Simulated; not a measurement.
Program: an electronic-structure code. Geometries: PBE0-D4/def2-TZVP. ΔE: electronic, gas phase. CBS: MP2 limit from def2 TZ/QZ plus the TZ coupled-cluster correction, frozen cores. Each species was taken in one conformer, which may not be the lowest.

`B[NH][Al]([CH3])[CH3]` + `C[SiH2]N[SiH3]` → `BN([SiH3])[SiH2]C` + `[CH3][Al]([CH3])[NH2]`  (ligand exchange at a B–N bond)

`B[NH][Al]([CH3])[CH3]`:

Z-matrix (Å, degrees):
```
C
Al 1 1.951
H 1 1.096 2 110.8
H 1 1.095 2 111.1 3 117.7
H 1 1.093 2 113.3 3 -120.9
N 2 1.815 1 117.3 3 116.6
C 2 1.946 1 124.3 3 -63.2
B 6 1.400 2 125.7 1 179.9
H 6 1.012 2 119.0 1 0.0
H 7 1.093 2 112.1 1 2.0
H 7 1.094 2 111.3 1 123.0
H 7 1.094 2 111.1 1 -118.8
H 8 1.201 6 121.0 2 180.0
H 8 1.202 6 118.9 2 -0.0
```

`C[SiH2]N[SiH3]`:

Cartesian coordinates in Å:
```
C -0.282 -2.056 0.701
Si -0.855 -0.544 -0.229
N -0.091 0.909 0.318
Si 0.985 1.943 -0.545
H -0.792 -2.950 0.334
H 0.794 -2.201 0.584
H -0.497 -1.964 1.769
H -2.335 -0.433 -0.079
H -0.526 -0.668 -1.673
H -0.359 1.230 1.237
H 1.597 1.155 -1.645
H 2.047 2.445 0.368
H 0.314 3.134 -1.140
```

`BN([SiH3])[SiH2]C`:

Z-matrix (Å, degrees):
```
Si
N 1 1.749
H 1 1.487 2 109.5
H 1 1.486 2 110.4 3 118.7
H 1 1.482 2 108.9 3 -120.4
Si 2 1.761 1 119.8 3 -53.0
B 2 1.407 1 122.2 3 126.5
C 6 1.860 2 111.3 1 109.1
H 6 1.490 2 106.2 1 -11.0
H 6 1.485 2 109.1 1 -128.2
H 7 1.203 2 119.2 1 179.6
H 7 1.199 2 120.6 1 -0.5
H 8 1.093 6 110.8 2 -59.2
H 8 1.092 6 110.5 2 60.9
H 8 1.093 6 110.6 2 -179.3
```

`[CH3][Al]([CH3])[NH2]`:

```xyz
12

C    -1.495    0.957    0.615
Al    0.145    0.100   -0.012
C     0.240   -1.772   -0.565
N     1.631    1.067   -0.073
H    -1.336    1.988    0.942
H    -2.254    0.977   -0.174
H    -1.936    0.408    1.453
H     0.395   -2.425    0.300
H     1.063   -1.960   -1.259
H    -0.685   -2.103   -1.046
H     2.528    0.731   -0.385
H     1.704    2.033    0.204
```

```
                species  CCSD(T)/CBS(def2) energy (Eh)
`B[NH][Al]([CH3])[CH3]`                     -403.12212
       `C[SiH2]N[SiH3]`                     -676.38390
    `BN([SiH3])[SiH2]C`                     -701.80462
`[CH3][Al]([CH3])[NH2]`                     -377.70037
```

(1) Work out ΔE.

Largest T1 diagnostic among the species: 0.012.

Answers

(1) ΔE = (-701.80462) + (-377.70037) − (-403.12212) − (-676.38390) = 0.00103 Eh = +2.7 kJ/mol.

The D4 term adds −5.0 kJ/mol with B3LYP and −2.7 kJ/mol with PBE0; it sums over pairs of atoms, weighted by their polarisabilities, and B3LYP, whose exchange is more repulsive, gets the larger term. In def2-TZVPP, CCSD(T) changes the Hartree–Fock value by −9.4 kJ/mol (the triples alone add −1.4 kJ/mol) and MP2 changes it by −10.2 kJ/mol.

B3LYP here is the variant with VWN-RPA as its local correlation; programs differ in this.

Wall times of runs on species here (12 to 15 atoms): PBE0-D4/def2-TZVPP single point (4 runs), 2 to 3.6 s each on 2 to 4 threads, plus one NVIDIA H100 GPU for one of the runs; PBE0-D4/def2-TZVP relaxation (4 runs), 17 to 86 s each on 2 to 4 threads, plus one NVIDIA H100 GPU for one of the runs; CCSD(T)/def2-TZVPP single point (4 runs), 5.5 s to 4 min each on 2 to 4 threads, plus one NVIDIA H100 GPU for one of the runs; PBE0-D4/def2-TZVP vibrational analysis (3 runs), 90 s to 1.9 min each on 2 to 4 threads, plus one NVIDIA H100 GPU for one of the runs. They ran on various AMD EPYC, Arm Neoverse and Intel Xeon processors. The hosts and some GPUs were shared, and the program was a development build.
